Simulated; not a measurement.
C$_{3}$H$_{9}$InSe$_{3}$, 16 atoms. Total charge 0; spin multiplicity 1. Correlated methods include outer-core shells of In, Se, which these sets cover unevenly. Scalar relativity is left out up to krypton. In takes the def2 core potential. The bonds changed during the relaxation, so this is another structure than the one it started from. Hardware: A = 4 threads of an AMD EPYC 7R13 on a shared host and a share of an NVIDIA H100 80 GB; B = 4 threads of an AMD EPYC 7R13 on a shared host. Correlated methods freeze the cores.

Q: Give the basis size and wall time and peak host memory of each of these runs. RKS PBE-D4/def2-TZVPP energy and forces [A]; RHF-MP2/def2-QZVPP energy [A]; RKS PBE0-D4/def2-QZVPP energy [A]; RHF-CCSD(T)/def2-SVP energy [A]; RKS PBE0-D4/def2-TZVP relaxation (19 steps) [A]; RKS ωB97M-V/def2-SVP energy [B]; RKS CAM-B3LYP-D4/def2-TZVPP energy [A]; RKS ωB97M-V/def2-QZVPP energy [A]; direct RPA on PBE orbitals/def2-TZVPP energy [A]; RHF-CCSD(T)/def2-TZVPP energy [A]; RKS PBE0-D4/def2-SVP energy [B]; RKS PBE0-D4/def2-TZVP frequencies [A]. (An estimate is asked.)

A: the program gave: Other jobs shared the machine, so times are rough.

```csv
level,job,functions,wall time,peak host memory (GiB)
RKS CAM-B3LYP-D4/def2-TZVPP,energy [A],413,3 s,1
RKS PBE-D4/def2-TZVPP,energy and forces [A],413,3.1 s,0.96
RKS PBE0-D4/def2-QZVPP,energy [A],790,3.7 s,1.4
RHF-CCSD(T)/def2-SVP,energy [A],209,3.8 s,0.87
direct RPA on PBE orbitals/def2-TZVPP,energy [A],413,3.9 s,2.1
RKS ωB97M-V/def2-QZVPP,energy [A],790,6.5 s,1.6
RKS PBE0-D4/def2-SVP,energy [B],209,6.5 s,0.98
RHF-MP2/def2-QZVPP,energy [A],790,11 s,1.5
RKS ωB97M-V/def2-SVP,energy [B],209,19 s,1.4
RKS PBE0-D4/def2-TZVP,relaxation (19 steps) [A],341,41 s,1.2
RHF-CCSD(T)/def2-TZVPP,energy [A],413,43 s,0.94
RKS PBE0-D4/def2-TZVP,frequencies [A],341,2.5 min,1.3
```
